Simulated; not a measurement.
All-electron atom: the berkelium ion Bk74+ in [Ar] 3d5. All-electron calculation, scalar-relativistic Kohn-Sham, PBE, spin-polarised, spherical densities, point nucleus; open shells are filled with parallel spins first (spin-orbit coupling, left out, can overturn this in heavy ions). Program: a radial shooting solver on a logarithmic mesh with Libxc functionals.

Radial electron density D(r) = 4 pi r^2 rho(r):

r (bohr),D(r) (e/bohr),spin D(r)
0.0005831,15.03,-0.000697
0.0007354,20.22,-0.000932
0.0009274,26.99,-0.00123
0.00117,35.67,-0.00161
0.001475,46.55,-0.00208
0.00186,59.79,-0.00262
0.002346,75.26,-0.00323
0.002958,92.38,-0.00384
0.003731,109.9,-0.00437
0.004705,125.7,-0.00463
0.005934,137.3,-0.00419
0.007483,142.0,-0.00189
0.009437,138.8,0.00599
0.012,129.8,0.0327
0.01513,122.5,0.114
0.01908,125.8,0.353
0.02406,144.2,1.01
0.03035,170.0,2.64
0.03827,182.4,6.26
0.04826,164.6,13.2
0.06086,127.5,24.0
0.07676,106.1,36.5
0.0968,114.7,44.4
0.1221,119.1,40.9
0.154,86.63,26.5
0.1957,36.55,10.7
0.2468,8.471,2.53
0.3113,0.9275,0.300
0.3925,0.04029,0.0147
0.495,0.0005573,0.000238

D(r) has 3 maxima, at r = 0.00766, 0.0380, 0.114 bohr, and minima at 0.0161, 0.0793 bohr, inside which lie 1.84, 10.95 electrons.

Time and hardware: the run behind this took 0.15 s (wall time) on one thread (processor not recorded).
